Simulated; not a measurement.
Values are calculated unless marked as measured or tabulated.
Bk95+, 2 electrons, occupied as [He] (the NIST ground configuration). Code: a radial shooting solver on a logarithmic mesh with Libxc functionals. Model: Dirac Kohn-Sham, LDA (Slater exchange, Perdew-Wang correlation), spin-unpolarised, spherical densities, finite nucleus; Fermi nuclear charge, rms radius 5.82 fm (estimated from 0.836 A^(1/3) + 0.57 fm).

Radial electron density D(r) = 4 pi r^2 rho(r):

| r (bohr) | D(r) (e/bohr) |
|---|---|
| 0.001188 | 30.06 |
| 0.001429 | 37.33 |
| 0.001717 | 45.90 |
| 0.002064 | 55.78 |
| 0.002481 | 66.85 |
| 0.003006 | 79.34 |
| 0.003613 | 91.63 |
| 0.004343 | 103.3 |
| 0.005221 | 113.2 |
| 0.006275 | 119.9 |
| 0.007543 | 121.9 |
| 0.009067 | 117.9 |
| 0.0109 | 107.5 |
| 0.0131 | 91.25 |
| 0.01587 | 70.20 |
| 0.01908 | 49.12 |
| 0.02293 | 30.35 |
| 0.02757 | 16.14 |
| 0.03314 | 7.172 |
| 0.03983 | 2.567 |
| 0.04788 | 0.7082 |
| 0.05755 | 0.1430 |
| 0.06917 | 0.01982 |
| 0.08382 | 0.001557 |

D(r) has 1 maximum, at r = 0.00736 bohr.

The calculation behind this took 0.03 s of wall time on one thread (processor not recorded).
